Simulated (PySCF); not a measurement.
FNa, charge +1, doublet, at the geometry of the source list (a state made from the parent by changing its charge; the spin is typed, not shown lowest); B3LYP/def2-SV(P) (PySCF).

Starting point, a job that works:

Input for PySCF:
```python
from pyscf import gto, scf, dft

mol = gto.M(
    atom='''
Na   -0.468200   -0.386100   -0.632500
F     0.468200    0.386100    0.632500
''',
    basis='def2-sv(p)',
    charge=1,
    spin=1,
    verbose=5,
)

mf = dft.UKS(mol)
mf.xc = 'b3lyp'
mf.kernel()
```

It converges to -261.64717 Eh.

Edit:
```diff
     atom='''
-Na   -0.468200   -0.386100   -0.632500
-F     0.468200    0.386100    0.632500
+Na   -0.46820000   -0.38610000
+F     0.46820000    0.38610000    0.63250000
 ''',
```

**Question.** What does the program do after this edit?

**Answer.** The z coordinate of atom 1 was lost. The program stops before any SCF cycle: `ValueError: Zmatrix format error at L1 F     0.46820000    0.38610000    0.63250000`.

Edit:
```diff
 mf.xc = 'b3lyp'
+mf.max_cycle = 3
 mf.kernel()
```

**Question.** What does the program do after this edit?

**Answer.** max_cycle is too small for the SCF. The run doesn't converge: `SCF not converged.`.

Edit:
```diff
 mf.xc = 'b3lyp'
-mf.kernel()
+mf.kernel
+print('E =', mf.e_tot)
```

**Question.** Predict the outcome of the edited job.

**Answer.** mf.kernel was named but not called. No SCF is run; the script ends without an error and prints an energy of 0.

Edit:
```diff
 mf = dft.UKS(mol)
-mf.xc = 'b3lyp'
+mf0 = mf
+mf = mf0.density_fit(auxbasis='def2-universal-jkfit')
+mf0.xc = 'b3lyp'
 mf.kernel()
```

**Question.** What happens when this is run?

**Answer.** xc was set on the first object after density_fit() had made a second one. The run ends without an error, but with the wrong result: -260.13625 Eh against -261.64717 Eh for the correct input (948.1 kcal/mol). Signs: functional in use LDA,VWN in place of b3lyp.
